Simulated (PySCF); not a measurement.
Someone meant to run M06/def2-SV(P) in PySCF on BI2 (SMILES I[B]I), doublet, at a GFN2-xTB geometry (core potentials on I).

Here is a job for PySCF.
```python
from pyscf import gto, scf, dft

mol = gto.M(
    atom='''
I 
B  1 2.080233
I  2 2.080233 1 127.338392
''',
    basis='def2-sv(p)',
    ecp={'I': 'def2-sv(p)'},
    charge=0,
    spin=1,
    verbose=4,
)

mf = dft.RKS(mol)
mf.xc = 'm06'
mf.kernel()
```

The log (banner, timings and long lists left out):

```
PySCF version 2.14.0

[INPUT] verbose = 4
[INPUT] num. atoms = 3
[INPUT] num. electrons = 55
[INPUT] charge = 0
[INPUT] spin (= nelec alpha-beta = 2S) = 1
[INPUT] symmetry False subgroup None
[INPUT] Mole.unit = angstrom
[INPUT] Symbol           X                Y                Z      unit          X                Y                Z       unit  Magmom
[INPUT]  1 I      0.000000000000   0.000000000000   0.000000000000 AA    0.000000000000   0.000000000000   0.000000000000 Bohr   0.0
[INPUT]  2 B      2.080233000000   0.000000000000   0.000000000000 AA    3.931070645282   0.000000000000   0.000000000000 Bohr   0.0
[INPUT]  3 I      3.341938591343   0.000000000000   1.653925129824 AA    6.315348662753   0.000000000000   3.125465525903 Bohr   0.0

nuclear repulsion = 152.29331426555
number of shells = 26
number of NR pGTOs = 146
number of NR cGTOs = 66
basis = def2-sv(p)
ecp = {'I': 'def2-sv(p)'}

******** <class 'pyscf.dft.roks.ROKS'> ********
method = ROKS
initial guess = minao
damping factor = 0
level_shift factor = 0
DIIS = <class 'pyscf.scf.diis.CDIIS'>
diis_start_cycle = 1
diis_space = 8
diis_damp = 0
SCF conv_tol = 1e-09
SCF conv_tol_grad = None
SCF max_cycles = 50
direct_scf = True
direct_scf_tol = 1e-13
num. doubly occ = 27  num. singly occ = 1
XC library pyscf.dft.libxc version 7.1.2
    S. Lehtola, C. Steigemann, M. J. T. Oliveira, and M. A. L. Marques,  SoftwareX 7, 1–5 (2018)
XC functionals = m06
    Y. Zhao and D. G. Truhlar,  Theor. Chem. Acc. 120, 215 (2008)
    Y. Zhao and D. G. Truhlar,  Theor. Chem. Acc. 120, 215 (2008)
radial grids:
    Treutler-Ahlrichs [JCP 102, 346 (1995); DOI:10.1063/1.469408] (M4) radial grids

becke partition: Becke, JCP 88, 2547 (1988); DOI:10.1063/1.454033
pruning grids: <function nwchem_prune>
grids dens level: 3
symmetrized grids: False
atomic radii adjust function: <function treutler_atomic_radii_adjust>
small_rho_cutoff = 0
Set gradient conv threshold to 3.16228e-05
tot grids = 57968
init E= -557.665852861007
  HOMO = -1.07650038352982  LUMO = -0.943617740345283  gap/eV = 3.61592
cycle= 1 E= -617.496011938209  delta_E= -59.8  |g|= 3.66  |ddm|= 8.54
  HOMO = -0.00343183980311768  LUMO = 0.0120349771965627  gap/eV = 0.42087
cycle= 2 E= -616.144575298406  delta_E= 1.35  |g|= 3.82  |ddm|= 8.01

WARN: HOMO 0.433733165156548 >= LUMO 0.0711493696401337

cycle= 3 E= -618.806984504606  delta_E= -2.66  |g|= 1.31  |ddm|= 4.59
  HOMO = -0.206346436678301  LUMO = -0.153507204821466  gap/eV = 1.43783
cycle= 4 E= -619.905026969827  delta_E= -1.1  |g|= 1.01  |ddm|= 2.54
  HOMO = -0.158754232112334  LUMO = -0.0945946492266998  gap/eV = 1.74587
cycle= 5 E= -620.269957689112  delta_E= -0.365  |g|= 0.259  |ddm|= 0.66
  HOMO = -0.1441602491105  LUMO = -0.0803524026011493  gap/eV = 1.73630
cycle= 6 E= -620.299953535573  delta_E= -0.03  |g|= 0.0614  |ddm|= 0.303
  HOMO = -0.142575013725112  LUMO = -0.0752253856522698  gap/eV = 1.83268
cycle= 7 E= -620.301660973583  delta_E= -0.00171  |g|= 0.0208  |ddm|= 0.106
  HOMO = -0.141927505453633  LUMO = -0.0743339524630313  gap/eV = 1.83931
cycle= 8 E= -620.30191015583  delta_E= -0.000249  |g|= 0.00621  |ddm|= 0.0442
  HOMO = -0.141406603833465  LUMO = -0.0743247937624281  gap/eV = 1.82539
cycle= 9 E= -620.301946590579  delta_E= -3.64e-05  |g|= 0.00281  |ddm|= 0.019
  HOMO = -0.141198198327266  LUMO = -0.0743405068975163  gap/eV = 1.81929
cycle= 10 E= -620.301951489192  delta_E= -4.9e-06  |g|= 0.000846  |ddm|= 0.00673
  HOMO = -0.141177466472891  LUMO = -0.0743616405649599  gap/eV = 1.81815
cycle= 11 E= -620.301951791029  delta_E= -3.02e-07  |g|= 5.17e-05  |ddm|= 0.001
  HOMO = -0.141165562130797  LUMO = -0.0743606647554316  gap/eV = 1.81785
cycle= 12 E= -620.301951794523  delta_E= -3.49e-09  |g|= 1.57e-05  |ddm|= 0.000154
  HOMO = -0.141164933527466  LUMO = -0.0743630900511612  gap/eV = 1.81777
cycle= 13 E= -620.301951794778  delta_E= -2.55e-10  |g|= 3.41e-06  |ddm|= 4.91e-05
  HOMO = -0.141163285662233  LUMO = -0.0743620251450849  gap/eV = 1.81775
Extra cycle  E= -620.301951794778  delta_E= 5.68e-13  |g|= 3.82e-06  |ddm|= 9.35e-06
converged SCF energy = -620.301951794778
```

### Question
Diagnose this run.

### Answer
A restricted method was typed for an open shell. The run ends without an error, but with the result of another method (restricted open-shell): -620.30195 Eh against -620.30334 Eh for the correct input (0.87 kcal/mol). Signs: <S^2> 0.75 in place of 0.76. Mend: use the unrestricted one.
```diff
-mf = dft.RKS(mol)
+mf = dft.UKS(mol)
 mf.xc = 'm06'
```
